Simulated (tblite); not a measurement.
C3H7BCl2Si2.
Numbering: `[CH:1]#[C:2][C@@H:3]([SiH3:4])[SiH2:5][B:6]([Cl:7])[Cl:8]` (hydrogens: H9 on C1; H10 on C3; H11, H12, H13 on Si4; H14, H15 on Si5)

Computed with GFN2-xTB (tblite), gas phase: L-BFGS steps from a force-field or distance-geometry start until the largest atomic force falls under 0.01 eV/Å.

Step 163: E = -646.3379 eV
```
atom  x, y, z in Å  |  force x, y, z in eV/Å
C1     -2.5378   -1.6405    0.4543   -0.003   0.010  -0.025
C2     -1.5824   -1.0389    0.0522   -0.006   0.012   0.028
C3     -0.4446   -0.2853   -0.4049    0.010  -0.016   0.010
Si4    -0.9955    1.5252   -0.7207    0.024  -0.007   0.008
Si5     0.9996   -0.5230    0.8416   -0.020   0.010  -0.012
B6      2.7316    0.0699    0.0675    0.032   0.007  -0.012
Cl7     3.0107    1.6686   -0.5088   -0.010   0.007   0.013
Cl8     4.0575   -1.0233   -0.0560   -0.004   0.003  -0.007
H9     -3.3762   -2.1770    0.7843    0.011  -0.006   0.002
H10    -0.1282   -0.7055   -1.3659   -0.016  -0.013  -0.016
H11     0.0692    2.2385   -1.4265    0.017  -0.015  -0.003
H12    -1.2909    2.1755    0.5547   -0.010  -0.013   0.008
H13    -2.1946    1.4836   -1.5597   -0.015   0.014  -0.003
H14     0.6414    0.1933    2.0763   -0.002   0.004  -0.006
H15     1.0357   -1.9529    1.1894   -0.009   0.002   0.014
```

Step 164: E = -646.3382 eV
```
atom  x, y, z in Å  |  force x, y, z in eV/Å
C1     -2.5355   -1.6428    0.4532   -0.007   0.006  -0.022
C2     -1.5801   -1.0386    0.0550   -0.001   0.009   0.025
C3     -0.4426   -0.2833   -0.3996   -0.006   0.004   0.000
Si4    -0.9999    1.5257   -0.7207    0.023  -0.019   0.012
Si5     1.0010   -0.5172    0.8484   -0.013   0.004  -0.009
B6      2.7324    0.0640    0.0644    0.049   0.018  -0.026
Cl7     3.0220    1.6676   -0.4954   -0.012  -0.008   0.019
Cl8     4.0453   -1.0422   -0.0926   -0.022   0.015  -0.002
H9     -3.3733   -2.1820    0.7808    0.013  -0.002   0.001
H10    -0.1248   -0.7016   -1.3612   -0.012  -0.019  -0.006
H11     0.0728    2.2465   -1.4063    0.020  -0.013  -0.004
H12    -1.3219    2.1721    0.5504   -0.009  -0.018   0.002
H13    -2.1835    1.4772   -1.5825   -0.007   0.015   0.006
H14     0.6481    0.2079    2.0796   -0.004   0.002  -0.012
H15     1.0356   -1.9453    1.2043   -0.014   0.005   0.014
```

Step 165: E = -646.3386 eV
```
atom  x, y, z in Å  |  force x, y, z in eV/Å
C1     -2.5364   -1.6446    0.4500   -0.019  -0.005  -0.007
C2     -1.5795   -1.0387    0.0588    0.015   0.010   0.011
C3     -0.4418   -0.2835   -0.3957   -0.024   0.030  -0.017
Si4    -1.0023    1.5251   -0.7201    0.029  -0.049   0.014
Si5     1.0021   -0.5131    0.8520   -0.003  -0.002  -0.003
B6      2.7337    0.0603    0.0623    0.028   0.034  -0.031
Cl7     3.0283    1.6672   -0.4866   -0.011   0.001   0.018
Cl8     4.0375   -1.0505   -0.1163   -0.005  -0.005  -0.001
H9     -3.3728   -2.1860    0.7775    0.010   0.000   0.000
H10    -0.1258   -0.7000   -1.3590   -0.006  -0.024   0.009
H11     0.0763    2.2466   -1.3924    0.040   0.004  -0.015
H12    -1.3403    2.1681    0.5472   -0.013  -0.008   0.021
H13    -2.1746    1.4774   -1.5962   -0.017   0.009   0.003
H14     0.6548    0.2194    2.0808   -0.008  -0.001  -0.017
H15     1.0364   -1.9395    1.2156   -0.018   0.007   0.014
```

**Question.** Estimate the geometry and energy of step 166. (The exact step hangs on the optimiser's Hessian estimate; all steps are aligned on step 165, rigid shifts and turns removed.)

**Answer.** E = -646.3389 eV, largest force 0.060 eV/Å
```
atom  x, y, z in Å  |  force x, y, z in eV/Å
C1     -2.5368   -1.6433    0.4520   -0.018  -0.009   0.004
C2     -1.5778   -1.0385    0.0644    0.013   0.006   0.001
C3     -0.4410   -0.2835   -0.3921   -0.030   0.044  -0.028
Si4    -1.0057    1.5230   -0.7206    0.004  -0.028  -0.007
Si5     1.0041   -0.5093    0.8545    0.015  -0.003  -0.003
B6      2.7358    0.0582    0.0594    0.009   0.035  -0.033
Cl7     3.0381    1.6708   -0.4691   -0.005  -0.002   0.019
Cl8     4.0264   -1.0622   -0.1490   -0.001  -0.004  -0.001
H9     -3.3716   -2.1847    0.7832    0.006  -0.001  -0.003
H10    -0.1259   -0.6993   -1.3564   -0.004  -0.030   0.021
H11     0.0859    2.2503   -1.3678    0.023   0.001  -0.004
H12    -1.3763    2.1600    0.5420   -0.004  -0.021  -0.004
H13    -2.1592    1.4733   -1.6260    0.024   0.009   0.039
H14     0.6633    0.2282    2.0820   -0.014  -0.001  -0.018
H15     1.0363   -1.9348    1.2214   -0.017   0.004   0.016
```

The energy changes by -0.0003 eV. The first-order estimate −F·Δx gives -0.0005 eV and the mean of the old and new forces, exact on a quadratic surface, -0.0002 eV. The step makes an angle of 87° with the force vector and moves no atom by more than 0.037 Å.

The cost below is that of the whole relaxation. Hardware: an Intel Xeon at 2.50 GHz with one thread (shared host). Cost: 8.4 s of wall time.
